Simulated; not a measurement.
Consider the formal exchange of groups at the Se–Si bond: `[SeH][SiH]([SeH])[SeH]` + `[CH3][Zn][F]` → `[F][Zn][CH2][SeH]` + `[SeH][SiH2][SeH]`.

Computed with an electronic-structure code on PBE0-D4/def2-TZVP structures; ΔE is electronic, products minus reactants. CCSD(T)/CBS is the MP2 limit (def2-TZVPP, def2-QZVPP) plus CCSD(T) − MP2 in def2-TZVPP, frozen cores. DFT in def2-TZVPP. For Se outer-core shells are correlated without core-valence functions, which leaves a few kJ/mol of doubt a bond. Scalar relativity is left out up to krypton. One conformer a species, not always the lowest.

```json
{"level": "PBE", "ΔE (kJ/mol)": "121.2"}
{"level": "PBE0", "ΔE (kJ/mol)": "121.7"}
{"level": "MP2/CBS(def2)", "ΔE (kJ/mol)": "129.9"}
{"level": "CCSD/CBS(def2)", "ΔE (kJ/mol)": "120.5"}
```

(1) What does CCSD(T)/CBS give? (An estimate is asked.)

Largest T1 diagnostic among the species: 0.016.

Results:

(1) The calculation gave: +121.9 kJ/mol. The listed levels differ from it by -0.7, -0.2, 8.0, -1.4 kJ/mol.

The D4 term adds +7.2 kJ/mol with B3LYP and +3.9 kJ/mol with PBE0; it sums over pairs of atoms, weighted by their polarisabilities, and B3LYP, whose exchange is more repulsive, gets the larger term. In def2-TZVPP, CCSD(T) changes the Hartree–Fock value by +6.8 kJ/mol (the triples alone add +1.4 kJ/mol) and MP2 changes it by +14.8 kJ/mol.

B3LYP here is the variant with VWN-RPA as its local correlation; programs differ in this.

CCSD(T)/CBS has its own doubt, a few kJ/mol and more with outer-core shells, so smaller differences from it don't rank the levels.

Wall times of runs on species here (6 to 8 atoms): PBE0-D4/def2-TZVPP single point (4 runs), 0.75 to 8 s each on 2 to 4 threads; PBE0-D4/def2-TZVP vibrational analysis (3 runs), 15 s to 2.5 min each on 4 threads. They ran on various AMD EPYC, Arm Neoverse and Intel Xeon processors (where recorded). Some hosts were shared with other jobs. The program was a development build.
